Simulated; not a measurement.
All-electron atom: Cn I in [Rn] 5f12 6d10 7s2 7p2 (a chosen configuration; the ground configuration is not known).

Calculated with a radial shooting solver on a logarithmic mesh with Libxc functionals: scalar-relativistic Kohn-Sham, SCAN, spin-polarised, spherical densities, finite nucleus; open shells are filled with parallel spins first (spin-orbit coupling, left out, can overturn this in heavy ions); meta-GGA in the generalised Kohn-Sham scheme; Fermi nuclear charge, rms radius 6.07 fm (estimated from 0.836 A^(1/3) + 0.57 fm).

Energy parts (hartree):
| part | energy |
|---|---|
| total | -46910.1736 |
| kinetic | 62083.8497 |
| electron-nucleus | -124934.0055 |
| Hartree | 16621.9243 |
| exchange-correlation | -681.9421 |

Orbitals (lengths in bohr, moments of r in powers of bohr; <r^-3> diverges for s and p1/2; r(max) is where P^2 peaks):
| orbital | occ. | eigenvalue (hartree) | <r^4> | <r> | r(max) | <r^-3> |
|---|---|---|---|---|---|---|
| 1s up | 1 | -7068.967 | 6.225e-08 | 0.009808 | 0.005268 | - |
| 1s down | 1 | -7068.966 | 6.225e-08 | 0.009808 | 0.005268 | - |
| 2s up | 1 | -1441.379 | 7.565e-06 | 0.04117 | 0.03428 | - |
| 2s down | 1 | -1441.377 | 7.565e-06 | 0.04117 | 0.03428 | - |
| 2p up | 3 | -1083.051 | 9.217e-06 | 0.04155 | 0.03184 | 116200 |
| 2p down | 3 | -1083.048 | 9.217e-06 | 0.04155 | 0.03184 | 116200 |
| 3s up | 1 | -387.5762 | 0.0002694 | 0.1075 | 0.09926 | - |
| 3s down | 1 | -387.5608 | 0.0002694 | 0.1075 | 0.09926 | - |
| 3p up | 3 | -291.7912 | 0.0004014 | 0.1172 | 0.1078 | 30620 |
| 3p down | 3 | -291.7717 | 0.0004014 | 0.1172 | 0.1078 | 30620 |
| 3d up | 5 | -233.4428 | 0.0003253 | 0.1083 | 0.08955 | 2679 |
| 3d down | 5 | -233.4235 | 0.0003253 | 0.1083 | 0.08955 | 2679 |
| 4s up | 1 | -111.5814 | 0.005027 | 0.2294 | 0.2203 | - |
| 4s down | 1 | -111.5666 | 0.005028 | 0.2294 | 0.2203 | - |
| 4p up | 3 | -80.54397 | 0.008174 | 0.2574 | 0.2464 | 8899 |
| 4p down | 3 | -80.53199 | 0.008170 | 0.2574 | 0.2464 | 8898 |
| 4d up | 5 | -58.24903 | 0.009989 | 0.2661 | 0.2493 | 735.4 |
| 4d down | 5 | -58.23396 | 0.009978 | 0.2660 | 0.2493 | 735.3 |
| 4f up | 7 | -37.61144 | 0.009099 | 0.2527 | 0.2104 | 172.2 |
| 4f down | 7 | -37.58747 | 0.009086 | 0.2527 | 0.2104 | 172.2 |
| 5s up | 1 | -29.52876 | 0.07279 | 0.4534 | 0.4393 | - |
| 5s down | 1 | -29.44749 | 0.07267 | 0.4530 | 0.4390 | - |
| 5p up | 3 | -19.22524 | 0.1307 | 0.5224 | 0.5030 | 2538 |
| 5p down | 3 | -19.12885 | 0.1312 | 0.5225 | 0.5026 | 2541 |
| 5d up | 5 | -11.04782 | 0.2199 | 0.5866 | 0.5514 | 188.2 |
| 5d down | 5 | -10.95948 | 0.2220 | 0.5876 | 0.5512 | 187.8 |
| 6s down | 1 | -5.63165 | 1.219 | 0.9165 | 0.8644 | - |
| 6s up | 1 | -5.62283 | 1.205 | 0.9145 | 0.8652 | - |
| 5f up | 7 | -3.53837 | 0.4988 | 0.6913 | 0.6054 | 33.08 |
| 5f down | 5 | -3.46590 | 0.5099 | 0.6939 | 0.6062 | 32.87 |
| 6p down | 3 | -2.78436 | 2.968 | 1.135 | 1.044 | 530.5 |
| 6p up | 3 | -2.77556 | 2.943 | 1.132 | 1.041 | 529.4 |
| 6d up | 5 | -0.64895 | 13.37 | 1.570 | 1.315 | 24.46 |
| 6d down | 5 | -0.63792 | 12.75 | 1.559 | 1.315 | 25.06 |
| 7s up | 1 | -0.55102 | 50.26 | 2.255 | 1.959 | - |
| 7s down | 1 | -0.52639 | 46.44 | 2.222 | 1.958 | - |
| 7p up | 2 | -0.13914 | 364.0 | 3.577 | 2.894 | 36.84 |

The highest occupied level is 7p up at -3.786 eV. Summed over all electrons, <r^2> = 94.85 bohr^2, which gives a Langevin (diamagnetic) susceptibility term of -75.1 x 10^-6 cm^3/mol. The electron density at the nucleus is 4.052e+07 e/bohr^3 (large components only). The spin density at the nucleus is -200.4 e/bohr^3 (1s -1.6, 2s -10.5, 3s -36.2, 4s 47.5, 5s -183.1, 6s 111.2, 7s -127.7). The density falls to 0.001 e/bohr^3 at r = 4.88 bohr.

Run time: the calculation behind this took 0.31 s of wall time on one thread (processor not recorded).
